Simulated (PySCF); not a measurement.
Astatine: highly charged ions in a basis for the neutral atom

At¹⁶⁺ [Xe] 4f14 5d1, At¹⁷⁺ [Xe] 4f14. Computed with PySCF 2.14 in cc-pVTZ-PP with ECP60MDF, with scalar relativity through the core potential. No spin-orbit coupling, so a gap to NIST mixes the basis error with missing relativistic terms.

Changed run: basis of the neutral atom used for a highly charged ion. This setting is unsound on purpose.

```json
{"species": "At¹⁶⁺", "method": "UHF", "sound run (hartree)": "not run", "changed run (hartree)": "-178.41915", "converged": "yes"}
{"species": "At¹⁶⁺", "method": "PBE", "sound run (hartree)": "not run", "changed run (hartree)": "-178.90326", "converged": "yes"}
{"species": "At¹⁶⁺", "method": "LDA", "sound run (hartree)": "not run", "changed run (hartree)": "-178.54573", "converged": "yes"}
{"species": "At¹⁷⁺", "method": "UHF", "sound run (hartree)": "not run", "changed run (hartree)": "-166.25734", "converged": "yes"}
{"species": "At¹⁷⁺", "method": "PBE", "sound run (hartree)": "not run", "changed run (hartree)": "-166.69642", "converged": "yes"}
{"species": "At¹⁷⁺", "method": "LDA", "sound run (hartree)": "not run", "changed run (hartree)": "-166.36354", "converged": "yes"}
```

Ionisation energy of At¹⁶⁺:

| method | changed run (eV) | NIST (eV) |
| --- | --- | --- |
| UHF | 330.94 | 335 ± 3 |
| PBE | 332.17 | 335 ± 3 |
| LDA | 331.49 | 335 ± 3 |

The contracted functions were made for the neutral atom and can be too rigid for a highly charged ion.

Run times: 16 of the runs behind this (PySCF) took 0.01 to 0.64 s of wall time each (median 0.26 s), on one thread of Arm Neoverse V2. The hosts were shared with other jobs. Work shared with other runs, such as the integrals, isn't counted.
